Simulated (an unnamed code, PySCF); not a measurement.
System: BNH6 (charge 0, triplet). 
Geometry from a B3LYP-D3(BJ)/def2-TZVP (unnamed code) optimisation:
```
B
H 1 1.1763
N 1 1.5349 2 123.86
H 3 1.0587 1 110.73 2 -59.02
H 3 1.0587 4 106.61 1 -120.53
H 3 1.0636 4 107.92 5 -115.71
H 1 1.2720 2 116.20 3 -149.92
H 7 1.1440 1 63.28 2 -104.34
```
Charge 0, spin multiplicity 3.

Total electronic energies in hartree. Frozen core in correlated methods unless marked; unrestricted references for open shells; no spin-orbit coupling. Non-relativistic. Basis-set limits of correlation are two-point, X^-3; Hartree-Fock from the larger set. [CCSD(T)-MP2]/basis is that difference in the basis named.

```csv
level,program,energy (Eh)
HF/6-31G,unnamed code,-82.31938
HF/6-31G*,unnamed code,-82.35345
HF/def2-QZVPP,unnamed code,-82.46041
RI-HF/def2-QZVPP,unnamed code,-82.46037
RI-HF/def2-QZVPPD,unnamed code,-82.47350
PBE/def2-TZVPD,unnamed code,-82.94206
PBE-D3(BJ)/def2-TZVPD,unnamed code + dftd3,-82.94546
revPBE/def2-TZVPD,unnamed code,-83.03813
TPSS-D4/def2-TZVPD,PySCF + dftd4,-83.08152
M06-L/def2-TZVPD,PySCF,-83.02760
B3LYP/def2-TZVPD,unnamed code,-83.07087
PBE0/def2-SVP,unnamed code,-82.82732
BHLYP-D4/def2-TZVPD,unnamed code + dftd4,-83.00111
CAM-B3LYP-D3(BJ)/def2-TZVPD,unnamed code + dftd3,-83.00880
LC-wPBE-D4/def2-TZVPD,unnamed code + dftd4,-83.00277
B2GP-PLYP-D3(BJ)/def2-TZVPD,unnamed code + dftd3,-82.95088
PBE-QIDH/def2-TZVPD,unnamed code,-82.92909
MP2/def2-SVP,unnamed code,-82.63032
"RI-MP2/CBS(def2-TZVPP,def2-QZVPP)",unnamed code,-82.8605
CCSD/STO-3G,unnamed code,-81.24850
"RI-MP2/CBS(def2-TZVPP,def2-QZVPP)+[CCSD(T)-MP2]/def2-SVP",unnamed code,-82.9017
"RI-MP2/CBS(def2-TZVPPD,def2-QZVPPD)+[CCSD(T)-MP2]/def2-SVPD",unnamed code,-82.9128
"RI-MP2/CBS(def2-TZVPPD,def2-QZVPPD)+[CCSD(T)-MP2]/def2-TZVPPD",unnamed code,-82.9127
```

Totals of different functionals don't rank their quality; only differences between species are comparable.
